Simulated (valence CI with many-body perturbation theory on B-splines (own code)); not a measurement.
**Energy levels of Og¹⁰⁴⁺**

Computed by valence CI with perturbative core correlation (CI+MBPT): four valence electrons over a frozen Dirac-Fock core [Ne], a basis of 11 s, 11 p, 9 d, 7 f, 5 g, 2 h, 1 i functions for each j, with the one-electron correlation potential Σ1 (screened to all orders), the two-electron term Σ2, the three-electron term Σ3, Breit, model QED; selected single and double excitations, second order for the rest (own B-spline code, finite nucleus).

The last digits are not significant, and no measured levels were compared; by estimate large intervals hold to a few tenths of a per cent, small ones and those within an open d or f shell to about a per cent. The start configuration was taken from a lighter ion of the sequence.

Levels 46 to 82 of 82, with energies above the lowest level, (3s^2 3p1/2^2) J=0. "Leading %" is the weight of the configuration and term that name the level; weights of strongly mixed levels are sums over their largest components and can fall short. In the jj column 3d3/2^4 stands for four electrons in 3d with j = 3/2. Lifetimes count E1, E2, E3, M1 and M2 decay at the calculated energies, and are blank where another channel may lead or the interval is too uncertain; long ones can be off by a factor of two.

| No. | Configuration | Term | J | E (× 10³ cm⁻¹) | Leading % | g | Lifetime | Leading jj |
| --- | --- | --- | --- | --- | --- | --- | --- | --- |
| 46 | 3s2.3p.3d | 3F° | 4 | 74758 | 99 | 1.213 | 1.62 ps | 3s^2 3p3/2 3d5/2 (99 %) |
| 47 | 3p3.3d | 3F° | 3 | 74777 | 18 | 1.001 | 12.3 fs | 3p1/2^2 3p3/2 3d3/2 (68 %) |
| 48 | 3p3.3d | 3D° | 1 | 74802 | 33 | 1.011 | 9.47 fs | 3p1/2^2 3p3/2 3d3/2 (88 %) |
| 49 | 3s.3p.3d2 | 5G° | 2 | 74815 | 30 | 0.717 | 6.77 fs | 3s 3p1/2 3d3/2^2 (62 %) |
| 50 | 3s2.3p.3d | 1D° | 2 | 74922 | 45 | 1.181 | 222 fs | 3s^2 3p3/2 3d5/2 (99 %) |
| 51 | 3s.3p.3d2 | 5G° | 3 | 75057 | 14 | 0.970 | 3.83 fs | 3s 3p1/2 3d3/2^2 (69 %) |
| 52 | 3s2.3p.3d | 3D° | 3 | 75176 | 68 | 1.196 | 103 fs | 3s^2 3p3/2 3d5/2 (98 %) |
| 53 | 3s2.3p.3d | 1P° | 1 | 75356 | 60 | 1.059 | 141 fs | 3s^2 3p3/2 3d5/2 (99 %) |
| 54 | 3s.3p.3d2 | 3P° | 0 | 75546 | 43 |  | 2.15 fs | 3s 3p1/2 3d3/2^2 (78 %) |
| 55 | 3s.3p.3d2 | 3D° | 1 | 75587 | 34 | 0.784 | 2.54 fs | 3s 3p1/2 3d3/2^2 (99 %) |
| 56 | 3s.3p.3d2 | 3D° | 1 | 75686 | 26 | 1.026 | 2.04 fs | 3s 3p1/2 3d3/2^2 (90 %) |
| 57 | 3s.3p.3d2 | 3D° | 2 | 75750 | 26 | 1.086 | 1.53 fs | 3s 3p1/2 3d3/2^2 (88 %) |
| 58 | 3s.3p2.3d | 5D | 4 | 76870 | 46 | 1.350 | 434 fs | 3s 3p1/2 3p3/2 3d5/2 (100 %) |
| 59 | 3s.3p2.3d | 3G | 5 | 77181 | 66 | 1.227 | 9.49 ps | 3s 3p1/2 3p3/2 3d5/2 (100 %) |
| 60 | 3s.3p2.3d | 3P | 2 | 77183 | 35 | 1.340 | 23.5 fs | 3s 3p1/2 3p3/2 3d5/2 (98 %) |
| 61 | 3s.3p2.3d | 5P | 3 | 77313 | 37 | 1.312 | 117 fs | 3s 3p1/2 3p3/2 3d5/2 (99 %) |
| 62 | 3s.3p2.3d | 3D | 3 | 77458 | 60 | 1.238 | 23.7 fs | 3s 3p1/2 3p3/2 3d5/2 (98 %) |
| 63 | 3s.3p2.3d | 3P | 1 | 77529 | 31 | 1.163 | 102 fs | 3s 3p1/2 3p3/2 3d5/2 (100 %) |
| 64 | 3s.3p2.3d | 3F | 4 | 77538 | 46 | 1.157 | 45.1 fs | 3s 3p1/2 3p3/2 3d5/2 (98 %) |
| 65 | 3s.3p2.3d | 1D | 2 | 77596 | 34 | 1.069 | 20.0 fs | 3s 3p1/2 3p3/2 3d5/2 (98 %) |
| 66 | 3s.3p2.3d | 3D | 3 | 77689 | 36 | 1.171 | 4.48 fs | 3s 3p1/2 3p3/2 3d5/2 (90 %) |
| 67 | 3s.3p2.3d | 3F | 4 | 77702 | 51 | 1.128 | 7.24 fs | 3s 3p1/2 3p3/2 3d5/2 (88 %) |
| 68 | 3s.3p2.3d | 3P | 1 | 77752 | 33 | 1.029 | 9.74 fs | 3s 3p1/2 3p3/2 3d5/2 (89 %) |
| 69 | 3p2.3d2 | 3F | 2 | 77903 | 39 | 0.764 | 229 fs | 3p1/2^2 3d3/2^2 (96 %) |
| 70 | 3s.3p2.3d | 1D | 2 | 77945 | 16 | 1.148 | 11.4 fs | 3s 3p1/2 3p3/2 3d5/2 (80 %) |
| 71 | 3s.3p2.3d | 3D | 1 | 77947 | 25 | 1.175 | 20.2 fs | 3s 3p1/2 3p3/2 3d5/2 (94 %) |
| 72 | 3s.3p2.3d | 1F | 3 | 77955 | 37 | 1.081 | 4.71 fs | 3s 3p1/2 3p3/2 3d5/2 (87 %) |
| 73 | 3s.3p2.3d | 3P | 0 | 77959 | 55 |  | 70.9 fs | 3s 3p1/2 3p3/2 3d5/2 (98 %) |
| 74 | 3s.3p2.3d | 3D | 2 | 78083 | 32 | 1.142 | 2.92 fs | 3s 3p1/2 3p3/2 3d5/2 (100 %) |
| 75 | 3p2.3d2 | 3P | 0 | 78309 | 59 |  | 715 fs | 3p1/2^2 3d3/2^2 (99 %) |
| 76 | 3s2.3d2 | 3F | 3 | 78607 | 74 | 1.049 | 1.94 fs | 3s^2 3d3/2 3d5/2 (74 %) |
| 77 | 3s2.3d2 | 1G | 4 | 78733 | 67 | 1.027 | 2.30 fs | 3s^2 3d3/2 3d5/2 (86 %) |
| 78 | 3s2.3d2 | 3P | 2 | 78742 | 40 | 1.135 | 1.97 fs | 3s^2 3d3/2 3d5/2 (79 %) |
| 79 | 3s2.3d2 | 3P | 1 | 78828 | 84 | 1.452 | 2.07 fs | 3s^2 3d3/2 3d5/2 (84 %) |
| 80 | 3p3.3d | 3F° | 4 | 80273 | 39 | 1.189 | 11.8 fs | 3p1/2^2 3p3/2 3d5/2 (79 %) |
| 81 | 3s.3p.3d2 | 5G° | 3 | 80331 | 28 | 1.086 | 160 fs | 3s 3p1/2 3d3/2 3d5/2 (90 %) |
| 82 | 3s.3p.3d2 | 5D° | 2 | 80357 | 11 | 1.198 | 22.5 fs | 3s 3p1/2 3d3/2 3d5/2 (59 %) |

Cost: the calculation behind this took 3.8 min (wall time) on one thread of Arm Neoverse V2. The host was shared with other jobs.
